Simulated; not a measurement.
C4H8GaN: where a starting geometry ends

The starting geometry of this gas-phase singlet was optimised with GFN2-xTB.

```xyz
14

C    -1.1917   -1.0492   -2.1033
C    -0.4633   -0.7387   -1.1993
C     0.3515   -0.3602   -0.0880
C    -2.0832   -1.8295    1.9677
Ga   -0.2626   -0.9938    1.7413
N    -0.2515    0.8555    0.6329
H    -1.7960   -1.3305   -2.9136
H     1.3708   -0.1447   -0.4251
H    -0.9189    1.3280    0.0236
H     0.4925    1.5212    0.8337
H     0.7186   -0.5546    2.8808
H    -2.5616   -1.8880    0.9859
H    -2.0248   -2.8401    2.3795
H    -2.7219   -1.2389    2.6288
```

Q: Predict what it relaxes into with r2SCAN-D4/def2-SVP.

A: It keeps its bonds.

The energy falls by 0.16 eV over 12 steps:

| step | E − E(last) (eV) |
| --- | --- |
| 1 | 0.155 |
| 2 | 0.034 |
| 3 | 0.017 |
| 5 | 0.007 |
| 6 | 0.004 |
| 7 | 0.002 |
| 8 | 0.001 |
| 10 | 0.000 |
| 11 | 0.000 |
| 12 | 0.000 |

Final geometry (Å):

```
atom    x (Å)    y (Å)    z (Å)
   C  -1.1036  -1.1075  -2.2037
   C  -0.4388  -0.7530  -1.2431
   C   0.2893  -0.3565  -0.0808
   C  -2.0484  -1.6880   1.9650
  Ga  -0.2277  -0.9921   1.7589
   N  -0.3114   0.8304   0.6556
   H  -1.6769  -1.4311  -3.0518
   H   1.3606  -0.1947  -0.2615
   H  -1.1779   1.1469   0.2191
   H   0.3283   1.6206   0.7325
   H   0.8930  -0.8315   2.8333
   H  -2.6101  -1.5959   1.0224
   H  -2.0229  -2.7548   2.2393
   H  -2.5955  -1.1562   2.7594
```

The end wasn't checked by frequencies. Run with an electronic-structure code, 75 s on 2 threads of AMD EPYC 7R43 64-Core Processor (Zen 3), with other jobs on the host.
